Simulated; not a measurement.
The nuclear charge of the plutonium ion Pu2+ is varied continuously with 92 electrons held in [Rn] 5f6. All-electron calculation, scalar-relativistic Kohn-Sham, PBEsol, spin-polarised, spherical densities, finite nucleus; open shells are filled with parallel spins first (spin-orbit coupling, left out, can overturn this in heavy ions); Fermi nuclear charge, rms radius 5.8948 fm. Program: a radial shooting solver on a logarithmic mesh with Libxc functionals. By the Hellmann-Feynman theorem dE/dZ = E(electron-nucleus)/Z, the electronic potential at the nucleus (averaged over a nucleus of fixed radius). The scalar-relativistic energy here is not variational (the density holds large components alone), so the two differ by a part that grows with Z.

Z     E (hartree)  E(electron-nucleus)/Z (hartree)  HOMO  e(HOMO) (eV)  <r> HOMO (bohr)
93.5  -29139.1717                         -790.577    5f       -10.056            1.463
94    -29541.5771                         -797.785    5f       -16.325            1.365
94.5  -29947.7130                         -805.026    5f       -23.321            1.291
95    -30357.5998                         -812.306    5f       -30.923            1.232

The central difference of E at Z = 94 is -808.541 hartree, to compare with the third column; the second derivative is -14.9 hartree.

Cost: 4 timed runs behind this needed 0.43 to 0.45 s of wall time each, on one thread (processor not recorded).
